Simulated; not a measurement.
Reactions of C₃H₁₂InNO₂Si (`C[O][In]([O][SiH3])[N](C)C`).

Program: an electronic-structure code. Geometries: PBE0-D4/def2-TZVP. ΔE: electronic, gas phase. CCSD(T)/CBS is the MP2 limit (def2-TZVPP, def2-QZVPP) plus CCSD(T) − MP2 in def2-TZVPP, frozen cores. This one scheme is used for every species, atoms too. Functionals use def2-TZVPP. No spin–orbit coupling; open shells (•) take unrestricted orbitals. Spin–orbit coupling would lower the free atoms: a little for C, O, Si; strongly for In. def2 core potentials past Kr. For In outer-core shells are correlated without core-valence functions, so the limit isn't a true one: a few kJ/mol of doubt a bond, and 10 to 20 or more in all where bonds break to atoms. Each species was taken in one conformer, which may not be the lowest.

| reaction | ωB97M-V (kJ/mol) |
| --- | --- |
| `C[O][In]([O][SiH3])[N](C)C` → `[CH2]` (triplet) + `C[N](C)[In]([OH])[O][SiH3]` | 376 |
| `C[O][In]([O][SiH3])[N](C)C` + H₂O → `C[O][In]([OH])[O][SiH3]` + dimethylamine | -19 |
| `C[O][In]([O][SiH3])[N](C)C` → 3 C• + 12 H• + In• + N• + 2 O• + Si• | 7117 |
| `C[O][In]([O][SiH3])[N](C)C` + H₂O → `C[N](C)[In]([OH])[O][SiH3]` + CH₃OH | -7 |
| `C[O][In]([O][SiH3])[N](C)C` + `[CH3][Al]([F])[SH]` → `C[S][Al]([CH3])[F]` + `C[N](C)[In]([OH])[O][SiH3]` | -39 |
| `C[O][In]([O][SiH3])[N](C)C` + `O[Si](F)(Cl)Cl` → `C[N](C)[In]([OH])[O][SiH3]` + `CO[Si](F)(Cl)Cl` | -11 |
| `C[O][In]([O][SiH3])[N](C)C` + CH₄ → `C[N](C)[In]([CH3])[O][SiH3]` + CH₃OH | 26 |
| `C[O][In]([O][SiH3])[N](C)C` + `N[SiH](O)F` → `C[O][In]([OH])[O][SiH3]` + `CN(C)[SiH](N)F` | 23 |
| `C[O][In]([O][SiH3])[N](C)C` + `OB(O)F` → `COB(O)F` + `C[N](C)[In]([OH])[O][SiH3]` | -9 |

Problem. Give the CCSD(T)/CBS values in the same order. (An estimate is asked.)

Solution. Computed: 372, -10, 7137, -3, -41, -10, 30, 29, -8 kJ/mol.

Largest T1 diagnostic: 0.016, for `C[O][In]([OH])[O][SiH3]`.

Wall times of runs on species here (3 to 20 atoms): PBE0-D4/def2-TZVPP single point (17 runs), 0.2 to 12 s each on 2 to 4 threads, plus one NVIDIA H100 GPU for 4 of the runs; PBE0-D4/def2-TZVP vibrational analysis (12 runs), 0.8 s to 2.7 min each on 2 to 4 threads. They ran on AMD EPYC 7R13 or AMD EPYC 9R45 (where recorded). Some hosts and some GPUs were shared with other jobs. The program was a development build.
